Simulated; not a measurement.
# Nudged elastic band run: C$_{2}$H$_{5}$NOTe

Input:

```yaml
crystal:
  periodic: [false, false, false]
  atoms:
    - { symbol: C, position_ang: [-1.92319, 0.102622, 0.168123] }
    - { symbol: Te, position_ang: [-0.49755, 0.379398, -1.44878] }
    - { symbol: C, position_ang: [1.254621, -0.040216, -0.250368] }
    - { symbol: "N", position_ang: [2.461164, -0.060038, -0.623945] }
    - { symbol: O, position_ang: [0.914394, -0.293734, 1.026227] }
    - { symbol: H, position_ang: [-2.918794, 0.305628, -0.249857] }
    - { symbol: H, position_ang: [-1.689424, 0.810815, 0.970835] }
    - { symbol: H, position_ang: [-1.859265, -0.929761, 0.529509] }
    - { symbol: H, position_ang: [2.590236, 0.144505, -1.614898] }
    - { symbol: H, position_ang: [1.750908, -0.470219, 1.496056] }
basis:
  gaussian: { orbitals: def2-SVP }
hamiltonian:
  xc: b3lyp
  dispersion: d4
neb:
  order_check: false
  images: 7
  f_tol: 0.03
  max_iterations: 60
  final_atoms:
    - { symbol: C, position_ang: [-2.07788566, 0.01638179, 0.04969646] }
    - { symbol: Te, position_ang: [-0.49331318, -0.02862872, -1.4272128] }
    - { symbol: C, position_ang: [1.01658604, -0.0052781, 0.19632018] }
    - { symbol: "N", position_ang: [2.29357215, -0.0346308, -0.25237793] }
    - { symbol: O, position_ang: [0.69416743, 0.03159469, 1.35763023] }
    - { symbol: H, position_ang: [-2.68572351, 0.91870064, -0.08617447] }
    - { symbol: H, position_ang: [-1.53994369, 0.0425746, 1.00904089] }
    - { symbol: H, position_ang: [-2.68976799, -0.88947812, -0.03464483] }
    - { symbol: H, position_ang: [2.51805855, -0.07345651, -1.23753371] }
    - { symbol: H, position_ang: [3.04734985, -0.02877947, 0.42815798] }
  initial_path:
    images:
      - { positions_ang: [[-1.92319, 0.102622, 0.168123], [-0.49755, 0.379398, -1.44878], [1.254621, -0.040216, -0.250368], [2.461164, -0.060038, -0.623945], [0.914394, -0.293734, 1.026227], [-2.918794, 0.305628, -0.249857], [-1.689424, 0.810815, 0.970835], [-1.859265, -0.929761, 0.529509], [2.590236, 0.144505, -1.614898], [1.750908, -0.470219, 1.496056]] }
      - { positions_ang: [[-1.8816694, 0.06207306, 0.11476073], [-0.46750017, 0.62302197, -1.30540284], [1.22886259, 0.06036397, -0.15148912], [2.31582663, -0.19980461, -0.56550653], [1.06912639, -0.02701161, 1.1254985], [-2.89333075, 0.29413643, -0.29670286], [-1.70826264, 0.62045856, 0.99068028], [-1.77184072, -0.95513069, 0.30114172], [2.33156267, -0.12555859, -1.53813022], [1.86032539, -0.40354849, 1.32805234]] }
      - { positions_ang: [[-1.84014881, 0.02152412, 0.06139845], [-0.43745034, 0.86664595, -1.16202569], [1.20310419, 0.16094394, -0.05261023], [2.17048927, -0.33957122, -0.50706805], [1.22385878, 0.23971078, 1.22477], [-2.8678675, 0.28264486, -0.34354873], [-1.72710128, 0.43010211, 1.01052556], [-1.68441644, -0.98050037, 0.07277443], [2.07288935, -0.39562218, -1.46136244], [1.96974279, -0.33687798, 1.16004869]] }
      - { positions_ang: [[-1.79862821, -0.01902483, 0.00803618], [-0.40740051, 1.11026992, -1.01864853], [1.17734578, 0.26152391, 0.04626865], [2.0251519, -0.47933783, -0.44862958], [1.37859118, 0.50643318, 1.3240415], [-2.84240426, 0.27115329, -0.39039459], [-1.74593991, 0.23974567, 1.03037084], [-1.59699217, -1.00587006, -0.15559285], [1.81421602, -0.66568578, -1.38459466], [2.07916018, -0.27020748, 0.99204503]] }
      - { positions_ang: [[-1.75710762, -0.05957377, -0.04532609], [-0.37735068, 1.35389389, -0.87527137], [1.15158737, 0.36210388, 0.14514754], [1.87981453, -0.61910444, -0.39019111], [1.53332357, 0.77315557, 1.42331301], [-2.81694101, 0.25966172, -0.43724045], [-1.76477855, 0.04938923, 1.05021612], [-1.50956789, -1.03123975, -0.38396013], [1.55554269, -0.93574937, -1.30782688], [2.18857758, -0.20353697, 0.82404137]] }
      - { positions_ang: [[-1.83730213, -0.04058488, -0.02157046], [-0.4063413, 1.00826324, -1.01325673], [1.11783704, 0.27025839, 0.1579407], [1.98325394, -0.47298603, -0.35573781], [1.32353453, 0.58776535, 1.40689231], [-2.78413663, 0.42442145, -0.34947396], [-1.70856983, 0.04768557, 1.03992231], [-1.80461791, -0.99579934, -0.29663131], [1.79617166, -0.72017615, -1.29025359], [2.40327065, -0.15984759, 0.72507053]] }
      - { positions_ang: [[-1.91749664, -0.02159599, 0.00218518], [-0.43533193, 0.66263258, -1.15124209], [1.08408671, 0.17841289, 0.17073386], [2.08669334, -0.32686762, -0.32128452], [1.1137455, 0.40237513, 1.39047162], [-2.75133226, 0.58918118, -0.26170746], [-1.65236112, 0.04598191, 1.02962851], [-2.09966794, -0.96035893, -0.20930248], [2.03680062, -0.50460294, -1.2726803], [2.61796371, -0.11615822, 0.62609968]] }
      - { positions_ang: [[-1.99769115, -0.0026071, 0.02594082], [-0.46432256, 0.31700193, -1.28922745], [1.05033637, 0.0865674, 0.18352702], [2.19013275, -0.18074921, -0.28683122], [0.90395647, 0.21698491, 1.37405093], [-2.71852788, 0.75394091, -0.17394097], [-1.5961524, 0.04427826, 1.0193347], [-2.39471797, -0.92491853, -0.12197365], [2.27742958, -0.28902972, -1.255107], [2.83265678, -0.07246885, 0.52712883]] }
      - { positions_ang: [[-2.07788566, 0.01638179, 0.04969646], [-0.49331318, -0.02862872, -1.4272128], [1.01658604, -0.0052781, 0.19632018], [2.29357215, -0.0346308, -0.25237793], [0.69416743, 0.03159469, 1.35763023], [-2.68572351, 0.91870064, -0.08617447], [-1.53994369, 0.0425746, 1.00904089], [-2.68976799, -0.88947812, -0.03464483], [2.51805855, -0.07345651, -1.23753371], [3.04734985, -0.02877947, 0.42815798]] }
```

Command:

```bash
$ dft run input.yaml --threads 2 --pin off --max-ram 3072MiB --backend cpu --events-out ev --progress --plain --runs-dir out
```

Output, in part (warnings, iteration lines):

```
NEB end point (image 0): max|allowed force component| = 1.676e-2 eV/Å (the criterion of neb.relax_end_points is 1.000e-2)
NEB end point (image 8): max|allowed force component| = 2.622e-3 eV/Å (the criterion of neb.relax_end_points is 1.000e-2)
NEB iter   1: max|band force component| = 6.826e0 eV/Å  barrier→ = 2.6983 eV  barrier← = 3.5431 eV  Δτ_max = 0.2000 Å  (259 SCF iters)
NEB iter   2: max|band force component| = 2.653e0 eV/Å  barrier→ = 1.7743 eV  barrier← = 2.6191 eV  Δτ_max = 0.2000 Å  (224 SCF iters)
NEB iter   3: max|band force component| = 7.707e0 eV/Å  barrier→ = 2.4230 eV  barrier← = 3.2677 eV  Δτ_max = 0.1009 Å  (244 SCF iters)
NEB iter   4: max|band force component| = 1.959e0 eV/Å  barrier→ = 1.5301 eV  barrier← = 2.3749 eV  Δτ_max = 0.2000 Å  (221 SCF iters)
NEB iter   5: max|band force component| = 1.968e0 eV/Å  barrier→ = 1.5803 eV  barrier← = 2.4251 eV  Δτ_max = 0.1005 Å  (222 SCF iters)
NEB iter   6: max|band force component| = 1.245e0 eV/Å  barrier→ = 1.5531 eV  barrier← = 2.3978 eV  Δτ_max = 0.0998 Å  (224 SCF iters)
NEB iter   7: max|band force component| = 7.439e-1 eV/Å  barrier→ = 1.5027 eV  barrier← = 2.3474 eV  Δτ_max = 0.0999 Å  (221 SCF iters)
NEB iter   8: max|band force component| = 1.252e0 eV/Å  barrier→ = 1.4870 eV  barrier← = 2.3318 eV  CI = image 4  Δτ_max = 0.1000 Å  (223 SCF iters)
NEB iter   9: max|band force component| = 3.961e-1 eV/Å  barrier→ = 1.5589 eV  barrier← = 2.4037 eV  CI = image 4  Δτ_max = 0.0999 Å  (226 SCF iters)
NEB iter  10: max|band force component| = 5.916e-1 eV/Å  barrier→ = 1.5205 eV  barrier← = 2.3652 eV  CI = image 4  Δτ_max = 0.0501 Å  (232 SCF iters)
NEB iter  11: max|band force component| = 4.631e-1 eV/Å  barrier→ = 1.5036 eV  barrier← = 2.3484 eV  CI = image 4  Δτ_max = 0.0501 Å  (225 SCF iters)
NEB iter  12: max|band force component| = 2.963e-1 eV/Å  barrier→ = 1.4921 eV  barrier← = 2.3369 eV  CI = image 4  Δτ_max = 0.1001 Å  (216 SCF iters)
NEB iter  13: max|band force component| = 2.632e-1 eV/Å  barrier→ = 1.4717 eV  barrier← = 2.3165 eV  CI = image 4  Δτ_max = 0.1002 Å  (226 SCF iters)
NEB iter  14: max|band force component| = 3.123e-1 eV/Å  barrier→ = 1.4537 eV  barrier← = 2.2985 eV  CI = image 4  Δτ_max = 0.0501 Å  (229 SCF iters)
NEB iter  15: max|band force component| = 2.910e-1 eV/Å  barrier→ = 1.4452 eV  barrier← = 2.2900 eV  CI = image 4  Δτ_max = 0.0501 Å  (232 SCF iters)
NEB iter  16: max|band force component| = 2.839e-1 eV/Å  barrier→ = 1.4367 eV  barrier← = 2.2815 eV  CI = image 4  Δτ_max = 0.0501 Å  (226 SCF iters)
NEB iter  17: max|band force component| = 2.733e-1 eV/Å  barrier→ = 1.4282 eV  barrier← = 2.2730 eV  CI = image 4  Δτ_max = 0.0501 Å  (223 SCF iters)
NEB iter  18: max|band force component| = 3.304e-1 eV/Å  barrier→ = 1.4198 eV  barrier← = 2.2646 eV  CI = image 4  Δτ_max = 0.0250 Å  (223 SCF iters)
NEB iter  19: max|band force component| = 2.580e-1 eV/Å  barrier→ = 1.4157 eV  barrier← = 2.2605 eV  CI = image 4  Δτ_max = 0.0251 Å  (211 SCF iters)
NEB iter  20: max|band force component| = 2.523e-1 eV/Å  barrier→ = 1.4116 eV  barrier← = 2.2564 eV  CI = image 4  Δτ_max = 0.0501 Å  (203 SCF iters)
NEB iter  21: max|band force component| = 2.407e-1 eV/Å  barrier→ = 1.4035 eV  barrier← = 2.2483 eV  CI = image 4  Δτ_max = 0.1001 Å  (223 SCF iters)
NEB iter  22: max|band force component| = 2.181e-1 eV/Å  barrier→ = 1.3881 eV  barrier← = 2.2329 eV  CI = image 4  Δτ_max = 0.1001 Å  (227 SCF iters)
NEB iter  23: max|band force component| = 2.318e-1 eV/Å  barrier→ = 1.3741 eV  barrier← = 2.2189 eV  CI = image 4  Δτ_max = 0.0502 Å  (224 SCF iters)
NEB iter  24: max|band force component| = 1.822e-1 eV/Å  barrier→ = 1.3678 eV  barrier← = 2.2126 eV  CI = image 4  Δτ_max = 0.0501 Å  (232 SCF iters)
NEB iter  25: max|band force component| = 1.677e-1 eV/Å  barrier→ = 1.3620 eV  barrier← = 2.2068 eV  CI = image 4  Δτ_max = 0.0501 Å  (232 SCF iters)
NEB iter  26: max|band force component| = 1.534e-1 eV/Å  barrier→ = 1.3568 eV  barrier← = 2.2016 eV  CI = image 4  Δτ_max = 0.0502 Å  (232 SCF iters)
NEB iter  27: max|band force component| = 1.363e-1 eV/Å  barrier→ = 1.3523 eV  barrier← = 2.1971 eV  CI = image 4  Δτ_max = 0.0501 Å  (233 SCF iters)
NEB iter  28: max|band force component| = 1.269e-1 eV/Å  barrier→ = 1.3485 eV  barrier← = 2.1933 eV  CI = image 4  Δτ_max = 0.0503 Å  (228 SCF iters)
NEB iter  29: max|band force component| = 1.088e-1 eV/Å  barrier→ = 1.3454 eV  barrier← = 2.1902 eV  CI = image 4  Δτ_max = 0.0501 Å  (230 SCF iters)
NEB iter  30: max|band force component| = 9.321e-2 eV/Å  barrier→ = 1.3430 eV  barrier← = 2.1878 eV  CI = image 4  Δτ_max = 0.0501 Å  (230 SCF iters)
NEB iter  31: max|band force component| = 9.728e-2 eV/Å  barrier→ = 1.3413 eV  barrier← = 2.1861 eV  CI = image 4  Δτ_max = 0.0251 Å  (231 SCF iters)
NEB iter  32: max|band force component| = 5.580e-2 eV/Å  barrier→ = 1.3406 eV  barrier← = 2.1854 eV  CI = image 4  Δτ_max = 0.0250 Å  (224 SCF iters)
NEB iter  33: max|band force component| = 2.235e-1 eV/Å  barrier→ = 1.3400 eV  barrier← = 2.1848 eV  CI = image 4  Δτ_max = 0.0125 Å  (209 SCF iters)
NEB iter  34: max|band force component| = 5.951e-2 eV/Å  barrier→ = 1.3396 eV  barrier← = 2.1844 eV  CI = image 4  Δτ_max = 0.0250 Å  (191 SCF iters)
NEB iter  35: max|band force component| = 1.265e-1 eV/Å  barrier→ = 1.3391 eV  barrier← = 2.1839 eV  CI = image 4  Δτ_max = 0.0125 Å  (221 SCF iters)
NEB iter  36: max|band force component| = 3.943e-2 eV/Å  barrier→ = 1.3388 eV  barrier← = 2.1836 eV  CI = image 4  Δτ_max = 0.0250 Å  (193 SCF iters)
NEB iter  37: max|band force component| = 1.392e-1 eV/Å  barrier→ = 1.3386 eV  barrier← = 2.1834 eV  CI = image 4  Δτ_max = 0.0125 Å  (218 SCF iters)
NEB iter  38: max|band force component| = 3.362e-2 eV/Å  barrier→ = 1.3385 eV  barrier← = 2.1833 eV  CI = image 4  Δτ_max = 0.0253 Å  (184 SCF iters)
NEB iter  39: max|band force component| = 6.852e-2 eV/Å  barrier→ = 1.3384 eV  barrier← = 2.1832 eV  CI = image 4  Δτ_max = 0.0125 Å  (199 SCF iters)
NEB iter  40: max|band force component| = 4.170e-2 eV/Å  barrier→ = 1.3384 eV  barrier← = 2.1831 eV  CI = image 4  Δτ_max = 0.0250 Å  (181 SCF iters)
NEB iter  41: max|band force component| = 4.016e-2 eV/Å  barrier→ = 1.3384 eV  barrier← = 2.1831 eV  CI = image 4  Δτ_max = 0.0501 Å  (191 SCF iters)
NEB iter  42: max|band force component| = 5.097e-2 eV/Å  barrier→ = 1.3383 eV  barrier← = 2.1831 eV  CI = image 4  Δτ_max = 0.0250 Å  (195 SCF iters)
NEB iter  43: max|band force component| = 5.284e-2 eV/Å  barrier→ = 1.3383 eV  barrier← = 2.1831 eV  CI = image 4  Δτ_max = 0.0250 Å  (191 SCF iters)
NEB iter  44: max|band force component| = 5.643e-2 eV/Å  barrier→ = 1.3383 eV  barrier← = 2.1831 eV  CI = image 4  Δτ_max = 0.0250 Å  (191 SCF iters)
NEB iter  45: max|band force component| = 5.218e-2 eV/Å  barrier→ = 1.3383 eV  barrier← = 2.1831 eV  CI = image 4  Δτ_max = 0.0250 Å  (191 SCF iters)
NEB iter  46: max|band force component| = 4.724e-2 eV/Å  barrier→ = 1.3383 eV  barrier← = 2.1831 eV  CI = image 4  Δτ_max = 0.0250 Å  (199 SCF iters)
NEB iter  47: max|band force component| = 7.189e-2 eV/Å  barrier→ = 1.3383 eV  barrier← = 2.1831 eV  CI = image 4  Δτ_max = 0.0125 Å  (202 SCF iters)
NEB iter  48: max|band force component| = 6.451e-2 eV/Å  barrier→ = 1.3383 eV  barrier← = 2.1831 eV  CI = image 4  Δτ_max = 0.0125 Å  (192 SCF iters)
NEB iter  49: max|band force component| = 1.134e-1 eV/Å  barrier→ = 1.3383 eV  barrier← = 2.1831 eV  CI = image 4  Δτ_max = 0.0063 Å  (200 SCF iters)
NEB iter  50: max|band force component| = 1.158e-1 eV/Å  barrier→ = 1.3383 eV  barrier← = 2.1831 eV  CI = image 4  Δτ_max = 0.0063 Å  (179 SCF iters)
NEB iter  51: max|band force component| = 3.844e-2 eV/Å  barrier→ = 1.3383 eV  barrier← = 2.1831 eV  CI = image 4  Δτ_max = 0.0125 Å  (172 SCF iters)
NEB iter  52: max|band force component| = 3.712e-2 eV/Å  barrier→ = 1.3383 eV  barrier← = 2.1831 eV  CI = image 4  Δτ_max = 0.0125 Å  (174 SCF iters)
NEB iter  53: max|band force component| = 3.709e-2 eV/Å  barrier→ = 1.3383 eV  barrier← = 2.1831 eV  CI = image 4  Δτ_max = 0.0125 Å  (167 SCF iters)
NEB iter  54: max|band force component| = 3.549e-2 eV/Å  barrier→ = 1.3383 eV  barrier← = 2.1831 eV  CI = image 4  Δτ_max = 0.0250 Å  (166 SCF iters)
NEB iter  55: max|band force component| = 3.591e-2 eV/Å  barrier→ = 1.3383 eV  barrier← = 2.1831 eV  CI = image 4  Δτ_max = 0.0125 Å  (194 SCF iters)
NEB iter  56: max|band force component| = 1.695e-1 eV/Å  barrier→ = 1.3383 eV  barrier← = 2.1831 eV  CI = image 4  Δτ_max = 0.0063 Å  (177 SCF iters)
NEB iter  57: max|band force component| = 6.687e-2 eV/Å  barrier→ = 1.3383 eV  barrier← = 2.1831 eV  CI = image 4  Δτ_max = 0.0125 Å  (174 SCF iters)
NEB iter  58: max|band force component| = 1.818e-1 eV/Å  barrier→ = 1.3383 eV  barrier← = 2.1831 eV  CI = image 4  Δτ_max = 0.0063 Å  (191 SCF iters)
NEB iter  59: max|band force component| = 6.284e-2 eV/Å  barrier→ = 1.3383 eV  barrier← = 2.1831 eV  CI = image 4  Δτ_max = 0.0125 Å  (173 SCF iters)
NEB iter  60: max|band force component| = 3.066e-2 eV/Å  barrier→ = 1.3383 eV  barrier← = 2.1831 eV  CI = image 4  Δτ_max = 0.0250 Å  (175 SCF iters)
Error: NEB band did not converge after 60 iterations: max|band force component| = 3.07e-2 eV/Å (threshold 3.0e-2); raise `neb.max_iterations` in a new run, which can start from the last band evaluated (`neb.initial_path`, with `crystal.atoms` and `neb.final_atoms` set to its first and last images), …
```

It did not converge within its limit. The band didn't meet its force threshold, so its energies are provisional: the largest band force was still 0.03 eV/Å, and over the last iterations the top stayed at 1.34 eV. Neighbouring images lie up to 2.0 Å apart, so the band is torn or far too coarse. The orbitals stay closed-shell, which can raise the energy where a bond breaks towards radicals; this wasn't checked here.

Final band (atoms are numbered from 1 in the order of the input):

| image | path coordinate (Å) | energy (kJ/mol) | O5–H10 (Å) | N4–H10 (Å) |
| --- | --- | --- | --- | --- |
| 0 | 0.00 | 0.0 | 0.98 | 2.27 |
| 1 | 1.98 | 8.0 | 0.98 | 2.28 |
| 2 | 3.96 | 11.6 | 0.98 | 2.28 |
| 3 | 5.95 | 1.1 | 0.98 | 2.29 |
| 4 | 7.93 | 129.1 | 1.32 | 1.34 |
| 5 | 9.62 | -63.8 | 2.53 | 1.02 |
| 6 | 11.31 | -58.6 | 2.55 | 1.02 |
| 7 | 13.00 | -73.0 | 2.54 | 1.02 |
| 8 | 14.69 | -81.5 | 2.53 | 1.02 |

The run took 19 min on 2 threads of Intel(R) Xeon(R) Platinum 8375C CPU @ 2.90GHz (Ice Lake) (shared host), peak memory 0.29 GiB.
